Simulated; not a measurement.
`C#C[Se][SiH3]` + `O=CO` → `C#COC=O` + `[SiH3][SeH]`  (substitution at a C–Se bond)

Computed with an electronic-structure code on PBE0-D4/def2-TZVP structures; ΔE is electronic, products minus reactants. CCSD(T)/CBS is the MP2 limit (def2-TZVPP, def2-QZVPP) plus CCSD(T) − MP2 in def2-TZVPP, frozen cores. This one scheme is used for every species. Functionals use def2-TZVPP. B3LYP here is the variant with VWN-RPA as its local correlation; programs differ in this. HSE06 is defined as in plane-wave codes. For Se outer-core shells are correlated without core-valence functions, which leaves a few kJ/mol of doubt a bond. Scalar relativity is left out up to krypton. One conformer a species, not always the lowest.

| level | ΔE (kcal/mol) | difference from CCSD(T)/CBS |
| --- | --- | --- |
| LDA (SPW92) | 16.2 | -4.5 |
| PBE-D4 | 18.8 | -1.9 |
| revPBE-D4 | 19.2 | -1.5 |
| BLYP-D4 | 18.6 | -2.1 |
| r2SCAN-D4 | 18.8 | -1.9 |
| B97M-V | 18.8 | -1.9 |
| PBE0-D4 | 19.2 | -1.5 |
| B3LYP-D4 | 18.8 | -1.9 |
| r2SCANh-D4 | 19.0 | -1.7 |
| r2SCAN0-D4 | 19.2 | -1.5 |
| HSE06-D4 | 19.2 | -1.5 |
| CAM-B3LYP-D4 | 18.0 | -2.7 |
| ωB97X-V | 18.7 | -2.0 |
| ωB97M-V | 19.3 | -1.4 |
| B2PLYP | 19.7 | -1.0 |
| PBE-QIDH | 20.5 | -0.2 |
| revPBE | 18.6 | -2.1 |
| BLYP | 17.6 | -3.1 |
| r2SCAN | 18.7 | -2.0 |
| PBE0 | 18.7 | -2.0 |
| B3LYP | 17.9 | -2.8 |
| r2SCANh | 18.8 | -1.9 |
| r2SCAN0 | 19.0 | -1.7 |
| HSE06 | 18.7 | -2.0 |
| BHLYP | 18.2 | -2.5 |
| CAM-B3LYP | 17.4 | -3.3 |
| LC-ωPBE | 18.3 | -2.4 |
| RPA@PBE/def2-TZVPP | 20.3 | -0.4 |
| MP2/def2-SVP | 17.8 | -2.9 |
| CCSD/def2-SVP | 15.9 | -4.8 |
| HF/def2-TZVPP | 18.0 | -2.7 |
| MP2/def2-TZVPP | 23.0 | 2.3 |
| SCS-MP2/def2-TZVPP | 21.9 | 1.2 |
| CCSD/def2-TZVPP | 20.3 | -0.4 |
| CCSD(T)/def2-TZVPP | 20.7 | 0.0 |
| HF/def2-QZVPP | 17.9 | -2.8 |
| MP2/def2-QZVPP | 22.9 | 2.2 |
| SCS-MP2/def2-QZVPP | 21.9 | 1.2 |
| HF/CBS(def2) | 17.9 | -2.8 |
| CCSD/CBS(def2) | 20.3 | -0.4 |
| CCSD(T)/CBS | 20.7 | 0 |

Largest T1 diagnostic among the species: 0.016.

The D4 term adds +0.9 kcal/mol with B3LYP and +0.5 kcal/mol with PBE0; it sums over pairs of atoms, weighted by their polarisabilities, and B3LYP, whose exchange is more repulsive, gets the larger term. Leaving LDA and LC-ωPBE aside and taking each functional with its dispersion term where it has one, the values spread over 2.5 kcal/mol, from CAM-B3LYP-D4 to PBE-QIDH. LDA lies −2.0 kcal/mol from PBE without D4.

CCSD(T)/CBS has its own doubt, a few kJ/mol and more with outer-core shells, so smaller differences from it don't rank the levels.

Wall times of runs on species here (5 to 8 atoms): revPBE-D4/def2-TZVPP single point (4 runs), 0.9 to 2.5 s each on 2 threads; CAM-B3LYP-D4/def2-TZVPP single point (4 runs), 1.6 to 4.4 s each on 2 threads; B3LYP-D4/def2-TZVPP single point (4 runs), 1.8 to 6.5 s each on 2 threads; wB97X-V/def2-TZVPP single point (4 runs), 3.2 to 12 s each on 2 threads; CCSD(T)/def2-TZVPP single point (4 runs), 7 to 99 s each on 2 threads, plus one NVIDIA H100 GPU for one of the runs; CCSD(T)/def2-QZVPP single point (2 runs), 11 s to 8 min each on 2 threads, plus one NVIDIA H100 GPU for one of the runs. They ran on AMD EPYC or Arm Neoverse V2 (where recorded). Some hosts and some GPUs were shared with other jobs. The program was a development build.
